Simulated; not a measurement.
Results at the PBE0-D4/def2-TZVP geometry: HOMO energy (PBE/def2-TZVPP) -6.25 eV; HOMO energy (PBE0/def2-TZVPP) -7.36 eV; HOMO–LUMO gap (PBE/def2-TZVPP) 3.58 eV.

Q: Which molecule gave them?
A. `[CH3][Al]1[CH2][SnH2]1`
B. `CC1C=C1`
C. `[SiH3]C(Cl)(Cl)[TeH]`
D. `C=[C]([AlH2])[SnH3]`

A: D. The others give `[SiH3]C(Cl)(Cl)[TeH]`: -5.62, -6.68, 3.07; `[CH3][Al]1[CH2][SnH2]1`: -4.90, -5.78, 2.59; `CC1C=C1`: -6.08, -7.21, 5.11.

Wall-clock times of runs on species here: PBE0-D4/def2-TZVP vibrational analysis (3 runs), 80 s to 4.6 min each. They ran on 2 to 4 threads of various Arm Neoverse and Intel Xeon processors. Shared hosts; development build.
